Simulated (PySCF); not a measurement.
Order these species by their calculated properties.

Species are written as SMILES; each is one conformer at its optimised geometry, gas phase, non-relativistic unless stated; the electronic structure was computed with PySCF and density fitting.

The conformers computed, where there is a choice (atom-mapped SMILES and torsion angles):
- `[N:1]#[C:2][C:3][CH:4]=[O:5]`: C2–C3–C4–O5 180°
- `[CH3:1][Si@H:2]([F:3])[N:4]([CH2:5][SiH3:6])[CH:7]1[CH2:8][CH2:9]1`: C1–Si2–N4–C5 142°, Si2–N4–C5–Si6 90°, Si2–N4–C7–C8 -73°
- `[CH3:1][O:2][SiH2:3]/[CH:4]=[C:5](/[SiH2:6][Cl:7])[CH:8]([Cl:9])[Cl:10]`: C1–O2–Si3–C4 59°, O2–Si3–C4–C5 46°, C4–C5–Si6–Cl7 24°, C4–C5–C8–Cl9 -107°
- `[CH3:1][CH:2]([CH3:3])[c:4]1[cH:5][cH:6][o:7][c:8]1[C:9](=[O:10])[Cl:11]`: C1–C2–C4–C5 -95°, O7–C8–C9–O10 179°
- `[CH3:1][P:2]([CH3:3])(=[S:4])[CH2:5][C:6]([F:7])([F:8])[F:9]`: C1–P2–C5–C6 56°, P2–C5–C6–F7 180°

The conformers of `CN[Si@@H]1CCN[Si@H]1SC` and `C=C(SC)[Si@@H](C)N[SiH2]N` aren't listed.

(1) Rank by smallest rotational constant, lowest first (GFN2-xTB).
A. `C(N(C1CC1)[Si@@H](F)C)[SiH3]`
B. `CO[SiH2]/C=C(/[SiH2]Cl)C(Cl)Cl`
C. `N#C[C]C=O` [triplet]
D. `N#CC=C=O`
E. `CC(C)c1ccoc1C(=O)Cl`

(2) By how much do the two ends of that ranking differ?

(3) Rank by HOMO–LUMO gap, lowest first (PBE0/pcSseg-1 at GFN2-xTB geometries).
A. `C1C(N([Si@@H](F)C)C[SiH3])C1`
B. `C(Cl)(/C(=C\[SiH2]OC)[SiH2]Cl)Cl`
C. `N#CC=C=O`
D. `C1N[Si@H]([Si@@H](C1)NC)SC`
E. `CC(C)c1ccoc1C(=O)Cl`
F. `CP(C)(=S)CC(F)(F)F`

(4) By how much do the two ends of that ranking differ?

(5) Rank by HOMO energy, lowest first (PBE0/pcSseg-1 at GFN2-xTB geometries).
A. `N#CC=C=O`
B. `N1CC[Si@H]([Si@@H]1SC)NC`
C. `CC(C)c1ccoc1C(=O)Cl`
D. `CP(C)(=S)CC(F)(F)F`
E. `C=C(SC)[Si@@H](C)N[SiH2]N`

(6) Give the two extremes of that set in hartree.

(7) Rank by dipole moment, lowest first (PBE0/pcSseg-1 at GFN2-xTB geometries).
A. `FC(CP(C)(C)=S)(F)F`
B. `C[Si@H](F)N(C[SiH3])C1CC1`
C. `CO[SiH2]/C=C(/[SiH2]Cl)C(Cl)Cl`
D. `CC(C)c1ccoc1C(=O)Cl`
E. `N#CC=C=O`

(8) By how much do the two ends of that ranking differ?

## Answers

(1) B (0.346 GHz), E (0.525 GHz), A (0.635 GHz), C (2.271 GHz), D (2.606 GHz).

(2) By 2.260 GHz, between `N#CC=C=O` and `CO[SiH2]/C=C(/[SiH2]Cl)C(Cl)Cl`.

(3) E (5.43 eV), C (5.70 eV), B (6.37 eV), D (6.56 eV), A (6.81 eV), F (7.42 eV).

(4) By 1.99 eV, between `CP(C)(=S)CC(F)(F)F` and `CC(C)c1ccoc1C(=O)Cl`.

(5) A (-8.00 eV), C (-7.42 eV), D (-6.70 eV), B (-6.41 eV), E (-6.11 eV).

(6) `N#CC=C=O`: -0.294 Eh; `C=C(SC)[Si@@H](C)N[SiH2]N`: -0.224 Eh.

(7) C (1.37 D), B (2.25 D), A (2.66 D), E (3.57 D), D (4.59 D).

(8) By 3.22 D, between `CC(C)c1ccoc1C(=O)Cl` and `CO[SiH2]/C=C(/[SiH2]Cl)C(Cl)Cl`.

Run times: 8 timed runs behind this (inputs of 6 to 23 atoms) took 4.4 s to 3.4 min of wall time each (median 2.3 min), on one thread of Arm Neoverse N1 or Intel Xeon at 2.5 GHz (where recorded). Some hosts were shared with other jobs, which can slow a run.
